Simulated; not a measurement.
Ra2+, configuration [Rn].

All-electron calculation, Dirac Kohn-Sham, LDA (Slater exchange, VWN5 correlation), spin-unpolarised, spherical densities, finite nucleus; Fermi nuclear charge, rms radius 5.7211 fm. Program: a radial shooting solver on a logarithmic mesh with Libxc functionals.

Energy parts (eV):
| part | energy |
|---|---|
| total | -680973.94 |
| kinetic | 814551.40 |
| electron-nucleus | -1739930.53 |
| Hartree | 256060.06 |
| exchange-correlation | -11654.86 |

Orbitals (lengths in bohr, moments of r in powers of bohr; <r^-3> diverges for s and p1/2):
orbital  occ.  eigenvalue (eV)  <r^-3>
1s1/2       2        -103834.6       -
2s1/2       2        -19076.50       -
2p1/2       2        -18387.92       -
2p3/2       4        -15316.17   30060
3s1/2       2        -4740.185       -
3p1/2       2        -4423.530       -
3p3/2       4        -3724.469    7311
3d3/2       4        -3207.313    1295
3d5/2       6        -3062.202    1022
4s1/2       2        -1171.092       -
4p1/2       2        -1029.867       -
4p3/2       4        -851.6401    1877
4d3/2       4        -622.3019   308.4
4d5/2       6        -589.1803   237.0
4f5/2       6        -288.6439   56.33
4f7/2       8        -280.4077   53.00
5s1/2       2        -253.6426       -
5p1/2       2        -200.8683       -
5p3/2       4        -161.4831   412.1
5d3/2       4         -84.6620   53.00
5d5/2       6         -79.0783   40.08
5f5/2       0          -8.5191   2.164
5f7/2       0          -8.2313   1.930
6s1/2       2         -47.2556       -
6p1/2       2         -33.1493       -
6p3/2       4         -27.2905   59.54
6d3/2       0         -12.0411   4.272
6d5/2       0         -11.5945   3.224
7s1/2       0         -12.6336       -
7p1/2       0          -9.3053       -
7p3/2       0          -8.2571   11.12

The highest occupied level is 6p3/2 at -27.291 eV. The electron density at the nucleus is 4.415e+06 e/bohr^3. Summed over all electrons, <r^2> = 57.73 bohr^2, which gives a Langevin (diamagnetic) susceptibility term of -45.7 x 10^-6 cm^3/mol. For comparison, the ionisation energy in NIST's Atomic Spectra Database is 31 eV (theoretical). In exact Kohn-Sham theory the highest level is minus the ionisation energy, but local and semilocal functionals leave it too shallow, through self-interaction and a potential that decays too fast; potentials with the right tail come closer. The density falls to 0.001 e/bohr^3 at r = 3.93 bohr.

The calculation behind this took 0.26 s of wall time on one thread (processor not recorded).
